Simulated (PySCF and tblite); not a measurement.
Values are calculated unless marked as measured or tabulated.
C₅H₃FN₂O, numbered as in [O:1]=[CH:2][c:3]1[cH:4][n:5][cH:6][n:7][c:8]1[F:9].

First level. Conformers came from 60 starts (ETKDG and KDG, MMFF94s, GFN2-xTB); geometries are GFN2-xTB. Energies: PBE0-D3(BJ)/def2-SVP (IEF-PCM, dichloromethane), with GFN2-xTB thermal terms (modes under about 100 cm⁻¹ blended into free rotors). Symmetry numbers and mirror images are counted. Conformers within 2.5 kcal/mol (GFN2-xTB free energy) were kept, 2 at most. GIAO shieldings: WP04/pcSseg-1 (IEF-PCM, dichloromethane). Shifts are against TMS (¹H), TMS (¹³C) at the same level. (PySCF 2.14, tblite 0.8.)

It gives, at 298.15 K, with 2 conformers (largest weight 81 %): ¹H: 10.18 (H2, 1H), 9.43 (H4, 1H), 9.29 (H6, 1H) ppm. ¹³C: 193.1 (C2), 184.7 (C8), 170.8 (C6), 170.5 (C4), 122.4 (C3) ppm.

Second level: GFN2-xTB geometries, energies OPBE-D3(BJ)/pcSseg-1 (IEF-PCM, acetone), shieldings OPBE/pcSseg-1 (IEF-PCM, acetone), on up to 2 of the same conformers.

(1) How do the averaged shifts change?

Shifts are unscaled: against experiment ¹³C can be off by 15 ppm or more and ¹H by 0.8 ppm.

## Answers

(1) 
```csv
signal,first,second,change (ppm)
H2,10.18,10.77,0.58
H4,9.43,9.46,0.03
H6,9.29,9.49,0.20
C2,193.1,186.3,-6.8
C3,122.4,113.7,-8.7
C4,170.5,159.4,-11.1
C6,170.8,161.3,-9.5
C8,184.7,172.7,-12.0
```

The largest weight becomes 76 %.


Conformer gaps in def2-SVP or pcSseg-1 on xTB geometries can be 2 kcal/mol off for S=O, P=O and other polar bonds.
